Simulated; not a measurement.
Polarisabilities and homonuclear dispersion coefficients (atomic units). Calculated with a radial shooting solver on a logarithmic mesh with Libxc functionals: scalar-relativistic Kohn-Sham, exchange-only LDA, spin-polarised, spherical densities, finite nucleus; open shells are filled with parallel spins first; Fermi nuclear charge, rms radius of each element as measured or else 0.836 A^(1/3) + 0.57 fm. Response by self-consistent Sternheimer equations with the Hartree and adiabatic exchange-only LDA kernel, the relativistic mass of each level held fixed and spin-orbit coupling left out. For heavy and open-shell atoms this level of theory can miss by tens of per cent. "Uncoupled" leaves out the induced potential. Quadrupole and octupole values are given only where no p, d or f shell is open.

| species | configuration | alpha1 (bohr^3) | alpha1, uncoupled | alpha2 (bohr^5) | alpha3 (bohr^7) | C6 | C8 | recommended alpha1 |
|---|---|---|---|---|---|---|---|---|
| Zn | [Ar] 3d10 4s2 | 39.14 | 70.61 | 357.3 | 6209 | 285.9 | 14330 | 38.67 +/- 0.3 |
| Zn+ | [Ar] 3d10 4s1 | 17.08 | 24.44 | 73.19 | 696.1 | 72.61 | 1848 | - |
| Zn2+ | [Ar] 3d10 | 3.143 | 4.061 | 11.30 | 42.32 | 8.552 | 108.7 | - |
| Zn3+ | [Ar] 3d9 | 1.638 | 2.029 | - | - | 3.769 | - | - |
| Zn4+ | [Ar] 3d8 | 0.9972 | 1.216 | - | - | 1.986 | - | - |
| Zn5+ | [Ar] 3d7 | 0.6773 | 0.8280 | - | - | 1.180 | - | - |
| Zn6+ | [Ar] 3d6 | 0.5005 | 0.6216 | - | - | 0.7649 | - | - |

Recommended values: Schwerdtfeger and Nagle, table of static dipole polarisabilities (2023 update), measured or computed.

Run times: 7 timed runs behind this took 0.58 to 3.5 s of wall time each (median 0.6 s), on one thread (processor not recorded).
